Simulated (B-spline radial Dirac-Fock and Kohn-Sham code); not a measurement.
Core and valence levels of Mn³⁺

System: the Mn³⁺ ion in the configuration 1s2 2s2 2p6 3s2 3p6 3d4, inside a Watson sphere of charge -3 and radius 2 Å (a model of the Madelung potential; inside it an electron's potential energy is raised by 21.6 eV); nuclear rms radius 3.7057 fm (A = 55).

Calculated with a B-spline atomic structure program, using ΔSCF Dirac-Fock with Breit, self-energy and vacuum polarisation, finite nucleus, configuration average. Electron correlation is not included. Energies are counted from the vacuum level.

All terms are in eV, carry their sign (relaxation lowers the binding energy) and add up to the binding energy; ⟨r⟩ is the mean radius of the orbital in the initial state.

```tsv
subshell	−ε (Koopmans)	relaxation	Gaunt	retardation	QED	binding energy	⟨r⟩ (bohr)
K	6618.0	-37.80	-7.28	0.44	-3.14	6570.2	0.061
L1	820.8	-15.13	-0.44	0.01	-0.31	805.0	0.277
L2	701.4	-16.67	-0.84	0.08	0.04	684.0	0.244
L3	690.8	-16.48	-0.57	0.09	0.02	673.9	0.247
M1	120.9	-2.94	-0.05	0.00	-0.05	117.9	0.844
M2	83.57	-2.74	-0.09	0.01	0.01	80.76	0.886
M3	82.18	-2.68	-0.05	0.01	0.00	79.47	0.894
M4,5	29.37	-2.05	0.01	0.00	0.00	27.34	1.034
```

For the deepest level, K (1s), the Breit terms make up -0.104 % of the binding energy, QED -0.048 % and orbital relaxation -0.575 %.

Spin-orbit splittings: 2p 10.17 eV, 3p 1.29 eV.
